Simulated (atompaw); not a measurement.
# Pseudopotential generation for Hf (Z = 72): PAW (atompaw), PBE, scalar-relativistic.

atompaw 4.2.0.5 input, output lines left out:

```
Hf 72
GGA-PBE scalarrelativistic loggrid 2001 logderivrange -9 5 351
6 6 5 4 0 0
6 0 0
6 1 0
5 2 1
0 0 0
c
c
c
c
v
v
c
c
c
v
v
c
c
v
v
3
3.00 2.35 2.35 1.70
n
n
y
-0.35
n
y
-1.85
n
custom polynom gramschmidtortho sinc
4 0 ultrasoft
1.25
1.75
2.30
3.00
3.00
2.64
0.80
0.80
```

Calculated quality:

- Cutoffs needed: over 300 Ry and over 300 Ry (the cutoffs (Ry, on a coarse ladder) from which the occupation-weighted sum of valence levels, in a spherical-Bessel basis at the reference potential, stays within 10 and 1 mRy of its value at 400 Ry)
- Ghost test: no extra level below or beside the all-electron valence levels (s, p, d, f tested) (spherical-Bessel basis up to 400 Ry, 20 bohr box)
- Lowest eigenvalue of the overlap operator: 0.23 (s channel)
- Overlap eigenvalues printed by atompaw (projector basis): 0.415, 0.905, 1.96, 6.9, 19.5, 32.1, 111, 146
- Share of each valence orbital outside the PAW sphere: 5s 0 %, 6s 37 %, 5p 0 %, 6p 62 %, 5d 9 %, 4f 0 %

Generation and tests took about 18 s on one core of a shared server CPU.
